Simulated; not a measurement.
Reaction (cleavage of the Al–Al bond): `[CH3][Al]([OH])[AlH2]` + NH₃ → `[CH3][Al]([NH2])[OH]` + `[AlH3]`

Computed with an electronic-structure code on PBE0-D4/def2-TZVP structures; ΔE is electronic, products minus reactants. CCSD(T)/CBS is the MP2 limit (def2-TZVPP, def2-QZVPP) plus CCSD(T) − MP2 in def2-TZVPP, frozen cores. This one scheme is used for every species. DFT in def2-TZVPP. B3LYP here is the variant with VWN-RPA as its local correlation; programs differ in this. HSE06 is defined as in plane-wave codes. Each species was taken in one conformer, which may not be the lowest.

```
             level  ΔE (kcal/mol)  difference from CCSD(T)/CBS
         r2SCAN-D4          -21.6                          0.1
          B3LYP-D4          -22.3                         -0.6
          HSE06-D4          -18.1                          3.6
           ωB97M-V          -24.1                         -2.4
             B3LYP          -21.9                         -0.2
           r2SCANh          -21.7                          0.0
             HSE06          -18.0                          3.7
           LC-ωPBE          -21.2                          0.5
SCS-MP2/def2-TZVPP          -23.8                         -2.1
     HF/def2-QZVPP          -24.5                         -2.8
       CCSD(T)/CBS          -21.7                            0
```

Largest T1 diagnostic among the species: 0.012.

At CCSD(T), def2-SVP lies −1.0 kcal/mol from the extrapolated value and def2-TZVPP +0.3 kcal/mol. Leaving LDA and LC-ωPBE aside and taking each functional with its dispersion term where it has one, the values, not all of them listed here, spread over 7.2 kcal/mol, from ωB97M-V to PBE-D4. LDA lies −1.9 kcal/mol from PBE without D4. From PBE to PBE0 (25 % exact exchange), in def2-TZVPP and without D4, ΔE moves by −1.4 kcal/mol.

CCSD(T)/CBS has its own doubt, a few kJ/mol and more with outer-core shells, so smaller differences from it don't rank the levels.

Wall-clock times of runs on species here (4 to 10 atoms): HSE06-D4/def2-TZVPP single point, 0.4 s; CCSD(T)/def2-SVP single point (4 runs), 0.15 to 3.6 s each; B3LYP-D4/def2-TZVPP single point (4 runs), 0.5 to 6.5 s each; wB97M-V/def2-TZVPP single point (4 runs), 1.4 to 16 s each; PBE0-D4/def2-TZVP relaxation (4 runs), 1.1 s to 3.6 min each; PBE0-D4/def2-TZVP vibrational analysis (4 runs), 6 s to 2.6 min each. They ran on 2 threads of AMD EPYC 7R13 or Arm Neoverse V1 (where recorded). Some hosts were shared, so the times are rough. The program was a development build.
